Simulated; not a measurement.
Cost and result up the ladder for Cu(C2H4)(NH2) (C2H6CuN) (10 atoms). Charge 0, multiplicity 1. Geometry: PBE0-D4/def2-SVP.

Cartesian coordinates in Å:
```
Cu -0.2188 -0.2741 -0.3973
C 1.1798 0.6708 0.6910
C -0.0442 0.7296 1.3325
H 1.9291 -0.0787 0.9670
H 1.5432 1.5081 0.0857
H -0.6846 1.6145 1.2524
H -0.2983 0.0281 2.1343
N -0.9669 -1.1952 -1.7280
H -1.3882 -0.7979 -2.5611
H -1.0511 -2.2052 -1.7765
```

The program on 4 threads of Arm Neoverse V2 on a shared host. Times are rough, and most runs start from the orbitals of an earlier one. CAM-B3LYP-D4/def2-TZVP serves as the yardstick here, not as an exact answer. Differences are given only for rows in sets of like size (and for xTB, whose basis is part of the method), since another set adds its own error. Binding counts from free atoms at the same level (Cu doublet, C triplet, H doublet, N quartet; other spins of the atoms weren't run), without zero-point energy or a counterpoise term.

The 6-31G sets use Cartesian d functions. LC-ωPBE has ω = 0.4 bohr⁻¹. B3LYP takes the VWN-RPA correlation. Correlated methods freeze 12 core orbitals.

Correlated methods converge slowly with the basis.

```tsv
level	functions	binding energy per atom (eV)	difference from CAM-B3LYP-D4/def2-TZVP (eV)	remarks
B97M-V/def2-TZVP	174	3.65	0.00	–
r2SCAN-D4/def2-TZVPD	213	3.68	0.04	–
LC-ωPBE/def2-TZVP	174	3.63	-0.02	–
PBE0-D4/def2-TZVP (with forces)	174	3.63	-0.01	–
PBE0-D4/def2-SVP	103	3.67	–	–
PBE0-D4/def2-TZVPD	213	3.64	0.00	–
CCSD(T)/def2-TZVPP	241	3.55	-0.09	test for broken spin undecided
r2SCAN-D4/def2-TZVP	174	3.68	0.03	–
MP2/def2-TZVP	174	3.58	-0.07	test for broken spin undecided
CAM-B3LYP-D4/def2-TZVP	174	3.65	0.00	–
PBE-D4/def2-TZVP	174	3.75	0.10	–
B3LYP-D4/6-31G	68	3.76	–	–
HF/6-31G	68	2.52	–	–
PBE-D4/def2-SVP	103	3.80	–	–
```

(1) Estimate how long each takes.

Answers

(1) HF/6-31G 0.35 s; B3LYP-D4/6-31G 0.85 s; PBE-D4/def2-SVP 1 s; PBE0-D4/def2-SVP 1.2 s; PBE-D4/def2-TZVP 2.3 s; MP2/def2-TZVP 2.3 s; LC-ωPBE/def2-TZVP 2.4 s; CAM-B3LYP-D4/def2-TZVP 2.5 s; PBE0-D4/def2-TZVPD 2.7 s; r2SCAN-D4/def2-TZVP 4.1 s; PBE0-D4/def2-TZVP (with forces) 4.3 s; r2SCAN-D4/def2-TZVPD 4.4 s; B97M-V/def2-TZVP 6.5 s; CCSD(T)/def2-TZVPP 7.7 min. On shared hardware such times vary by a factor of up to 3.
